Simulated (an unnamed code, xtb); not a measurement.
One start relaxed at several levels (xtb for GFN2-xTB, else the unnamed code in def2-TZVP; the unnamed code runs unrestricted): Ga(Et)2, reference geometry (rough xTB geometry).

```xyz
15

Ga    -0.6259     1.0756     0.5001
C      1.0267     1.9223    -0.6945
C      2.0419     0.8186    -0.9656
H      1.4967     2.7481    -0.1498
H      0.6383     2.3250    -1.6367
H      1.5870     0.0072    -1.5354
H      2.4178     0.4015    -0.0287
H      2.8956     1.1929    -1.5356
C     -0.7830    -1.1112     0.8203
C     -2.2523    -1.5168     0.8580
H     -0.2882    -1.3823     1.7597
H     -0.2622    -1.6294     0.0073
H     -2.7397    -1.2818    -0.0913
H     -2.7812    -0.9814     1.6508
H     -2.3715    -2.5882     1.0414
```
Charge 0, spin multiplicity 2.

Bonds are judged by distance (1.2 times the sum of covalent radii, 1.32 for bridging hydrogen, 1.5 where pieces are held stiffly; atoms across a flat four-ring of two O, N, S or halogen bridges, and doubly bridged s-block atoms, are not joined).

The multiplicity alone is fixed; the levels may sit in different spatial states.

```csv
level,first stationary point,lowering from it (kcal/mol),final structure,point group,C–C bonds (Å),C–Ga bonds (Å),C–H bonds (Å),lowest mode (cm⁻¹),"rough cost (core-s, shared machine)"
GFN2-xTB,minimum,0.0,"same bonds, bent, 117°",C1,1.523 to 1.525,2.204 to 2.205,1.091 to 1.096,21,-
PBE,very flat minimum (lowest mode 15 cm⁻¹; its symmetry is not resolved),0.0,"same bonds, bent, 119°",C1,1.527 to 1.532,2.036 to 2.038,1.100 to 1.105,15,1000
PBE0,very flat minimum (lowest mode 11 cm⁻¹; its symmetry is not resolved),0.0,"same bonds, bent, 119°",C1,…,…,…,11,2000
```

Q: Estimate the withheld PBE0 entries.

A: 
- PBE0, C–C bonds (Å): 1.520 to 1.524
- PBE0, C–Ga bonds (Å): 2.012 to 2.014
- PBE0, C–H bonds (Å): 1.093 to 1.098

GFN2-xTB: Another start of this set ends 0.17 kcal/mol lower at this level (bent, 115°; that end against this one: another conformation, C–C–Ga–C torsions 51/53° against 16/179°; C2).
GFN2-xTB: This xTB method has no spin polarisation; the multiplicity only sets the occupations.
PBE: Another start of this set ends 0.30 kcal/mol lower at this level (bent, 118°; that end against this one: another conformation, C–C–Ga–C torsions 180° against 7/180°; C2v).
PBE, PBE0: At the end point <S²> = 0.75.
PBE0: Another start of this set ends 0.28 kcal/mol lower at this level (bent, 118°; that end against this one: another conformation, C–C–Ga–C torsions 179/180° against 6/180°; C2v).
